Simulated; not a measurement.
Kinetic energies: the exact non-interacting value of the Kohn-Sham orbitals and orbital-free approximations, as 100 (|E| - |E exact|)/|E exact|, negative where the magnitude is too small. Species: Ca [Ar] 4s2; Fr [Rn] 7s1; Lu+ [Xe] 4f14 6s2; Ra2+ [Rn]. All-electron calculation, non-relativistic Kohn-Sham, exchange-only B88, spin-polarised, spherical densities, point nucleus. Program: a radial shooting solver on a logarithmic mesh with Libxc functionals. Every spin shell is full or empty, so the densities are truly spherical. Functionals are evaluated on that one density, not self-consistently.

functional,Ca,Fr,Lu+,Ra2+
exact (hartree),676.753,22475.9,13852.4,23093.9
Thomas-Fermi,-6.95,-4.48,-4.86,-4.46
TF + vW/9,-0.66,-0.65,-0.76,-0.65
TF + vW/5,+4.38,+2.40,+2.52,+2.39
revAPBEK,+0.51,+0.19,+0.13,+0.19
Perdew 92,-0.64,-0.65,-0.75,-0.64
Pearson,-1.41,-0.80,-0.93,-0.79
LKT,+27.90,+15.43,+16.61,+15.36
PG1,+22.40,+12.02,+12.95,+11.96

Timing: 4 timed runs behind this took 0.21 to 0.43 s of wall time each, on one thread (processor not recorded).
